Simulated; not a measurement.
Results of a calculation; reference values are marked as such.
The krypton ion Kr2+, configuration [Ar] 3d9 4s2 4p4 5p1 (not the ground configuration). Level of theory: scalar-relativistic Kohn-Sham, PBEsol, spin-polarised, spherical densities, finite nucleus; open shells are filled with parallel spins first; Fermi nuclear charge, rms radius 4.1884 fm (a radial shooting solver on a logarithmic mesh with Libxc functionals).

Normalised radial functions P(r) = r R(r), r in bohr:

```
   r/bohr * 3d up, o 4d up, + 5s up (the largest magnitude, 1.36, reaches the edge; | marks zero, & curves that meet)
 0.005916                             &+
 0.006832                             &+
 0.007891                             &+
 0.009113                             &+
  0.01061                             &+
  0.01225                             &+
  0.01415                             &+
  0.01634                             & +
  0.01887                             & +
  0.02179                             & +
  0.02517                             &+
  0.02907                             &+
  0.03357                             &+
  0.03908                             o&
  0.04514                             o&
  0.05213                             &*
   0.0602                             +o*
  0.06952                            +|o *
  0.08029                           + |o  *
  0.09273                           + |o   *
   0.1071                           + | o   *
   0.1237                          +  | o     *
    0.144                           + |  o       *
   0.1663                           + |   o        *
    0.192                            +|   o           *
   0.2218                             +    o             *
   0.2561                             | +   o               *
   0.2958                             |  +  o                  *
   0.3416                             |   + o                   *
   0.3945                             |   + o                    *
   0.4556                             |   +o                     *
   0.5304                             | + o                    *
   0.6126                             + o                   *
   0.7075                           + o                  *
    0.817                        + o  |              *
   0.9436                       &     |           *
     1.09                     o+      |       *
    1.258                  o    +     |    *
    1.453                o        +   |  *
    1.679               o             + *
    1.954               o             |*  +
    2.257                o            *       +
    2.606                 o           *          +
     3.01                   o         *           +
    3.476                     o       *           +
    4.015                        o    *          +
    4.636                         o   *        +
    5.354                           o *     +
    6.184                            o*  +
    7.199                             & +
    8.314                             &+
    9.601                             &
    11.09                             &
    12.81                             &
```

3d up: eigenvalue -129.61 eV, 0 radial nodes, <r> = 0.538 bohr, 90 % of the charge inside 0.875 bohr. 4d up (empty): eigenvalue -17.704 eV, 1 radial node at r = 0.699 bohr, <r> = 2.29 bohr, 90 % of the charge inside 3.55 bohr. 5s up (empty): eigenvalue -16.100 eV, 4 radial nodes at r = 0.0530, 0.215, 0.615, 1.69 bohr, <r> = 3.51 bohr, 90 % of the charge inside 5.00 bohr.

Run time: the calculation behind this took 0.19 s (wall time) on one thread of AMD EPYC 7R43. The host was shared with other jobs, which can slow a run.
